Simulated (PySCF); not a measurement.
One of the candidates below gave these computed data.

All candidates are C8H14NP.

- NMR, other nuclei: isotropic shieldings of nuclei other than C and H, by class: 213 (1 N), 458 (1 P) ppm [GIAO PBE0/pcSseg-1]
- Dipole: 1.39 D [PBE0/pcSseg-1]
- 1H NMR: chemical shifts (computed TMS as zero) by class: 7.39 (1 H), 6.01 (1 H), 5.93 (1 H), 2.99 (2 H), 2.62 (3 H), 2.11 (3 H), 1.12 (3 H) ppm [GIAO PBE0/pcSseg-1]
- 13C NMR: chemical shifts (computed TMS as zero) by class: 151.2 (1 C), 131.6 (1 C), 130.6 (1 C), 130.2 (1 C), 50.6 (1 C), 34.3 (1 C), 14.7 (1 C), 14.1 (1 C) ppm [GIAO PBE0/pcSseg-1]
- Rotational structure: rotational constants A, B, C: 1.543, 0.799, 0.622 GHz [GFN2-xTB]

Electronic properties: PySCF, gas phase, density fitting. Levels stand in brackets. Geometry: GFN2-xTB, one conformer, isolated molecule. NMR classes are plain means over equivalent atoms (diastereotopic ones count apart unless rotation or inversion swaps them), as if these changed places fast.

Task: Which candidate is it?
A. `CCn1cpc(C(C)C)c1`
B. `C=CC1=C(C)P1N(C)CC`
C. `Cc1pccn1C(C)(C)C`
D. `C#CCP(CC=C)N(C)C`

Result: B. It is `C=CC1=C(C)P1N(C)CC`. Numbering: `[CH2:1]=[CH:2][C:3]1=[C:4]([CH3:5])[P:6]1[N:7]([CH3:8])[CH2:9][CH3:10]`. 8 carbons fall into 8 classes; from least to most shielded: fully substituted alkene carbon [C4] (151.2 ppm), alkene CH carbon [C2] (131.6 ppm), fully substituted alkene carbon [C3] (130.6 ppm), terminal =CH2 carbon [C1] (130.2 ppm), chain sp3 carbon bound to nitrogen [C9] (50.6 ppm), N-methyl carbon [C8] (34.3 ppm), allylic carbon [C5] (14.7 ppm), methyl carbon [C10] (14.1 ppm). Hydrogen classes from least to most shielded: 1 H on an alkene CH carbon, C2 (7.39 ppm), 1 H on a terminal =CH2 carbon, C1 (6.01 ppm), 1 H on a terminal =CH2 carbon, C1 (5.93 ppm), 2 H on an sp3 carbon bound to nitrogen, C9 (2.99 ppm), 3 H on an allylic carbon, C5 (2.62 ppm, a mean of values up to 0.5 ppm apart in this geometry), 3 H on an N-methyl carbon, C8 (2.11 ppm, a mean of values up to 0.6 ppm apart in this geometry), 3 H on a methyl carbon, C10 (1.12 ppm, a mean of values up to 0.9 ppm apart in this geometry). The other shieldings belong to: 213 ppm, nitrogen bonded to 2 C and P [N7]; 458 ppm, three-coordinate phosphorus [P6]. The optimised geometry has point group C1 and is an asymmetric top.

The others, at the same levels:
- `C#CCP(CC=C)N(C)C` fails: it has 7 carbon classes against 8; its computed 13C shifts are 143.1 (1 C), 125.1 (1 C), 89.0 (1 C), 77.0 (1 C), 46.5 (1 C), 43.2 (2 C), 26.1 (1 C) ppm, 1H shifts are 6.08 (1 H), 5.48 (1 H), 5.47 (1 H), 2.60 (2 H), 2.53 (2 H), 2.52 (6 H), 1.54 (1 H) ppm and rotational constant A is 1.236 GHz (against 1.543 GHz).
- `CCn1cpc(C(C)C)c1` fails: it has 7 carbon classes against 8; its computed 13C shifts are 169.4 (1 C), 157.9 (1 C), 129.0 (1 C), 50.3 (1 C), 35.3 (1 C), 32.0 (2 C), 21.5 (1 C) ppm, 1H shifts are 7.88 (1 H), 7.20 (1 H), 4.03 (2 H), 2.82 (1 H), 1.42 (6 H), 1.41 (3 H) ppm and rotational constant A is 2.258 GHz (against 1.543 GHz).
- `Cc1pccn1C(C)(C)C` fails: it has 6 carbon classes against 8; its computed 13C shifts are 172.4 (1 C), 133.8 (1 C), 131.9 (1 C), 57.6 (1 C), 33.3 (3 C), 23.2 (1 C) ppm, 1H shifts are 7.44 (1 H), 7.10 (1 H), 2.95 (3 H), 1.68 (9 H) ppm and rotational constant A is 1.934 GHz (against 1.543 GHz).

Each candidate is one conformer, not necessarily the lowest. Dipoles, sizes and rotational constants follow the conformer. The torsions of the flexible species, by atom-mapped SMILES:
- `[CH2:1]=[CH:2][C:3]1=[C:4]([CH3:5])[P:6]1[N:7]([CH3:8])[CH2:9][CH3:10]`: C1–C2–C3–C4 179°, C4–P6–N7–C8 84°, P6–N7–C9–C10 -82°
- `[CH:1]#[C:2][CH2:3][P:4]([CH2:5][CH:6]=[CH2:7])[N:8]([CH3:9])[CH3:10]`: C2–C3–P4–C5 170°, C3–P4–C5–C6 -64°, P4–C5–C6–C7 116°, C3–P4–N8–C9 67°
- `[CH3:1][CH2:2][n:3]1[cH:4][p:5][c:6]([CH:7]([CH3:8])[CH3:9])[cH:10]1`: C1–C2–N3–C4 86°, P5–C6–C7–C8 62°
- `[CH3:1][c:2]1[p:3][cH:4][cH:5][n:6]1[C:7]([CH3:8])([CH3:9])[CH3:10]`: C5–N6–C7–C8 -102°

Timing: 4 timed runs behind this (PBE0/pcSseg-1 NMR shielding; inputs of 24 atoms) needed 71 s to 3.1 min of wall time each, on one thread of Arm Neoverse V1 (where recorded). Some hosts were shared, so the times are rough.
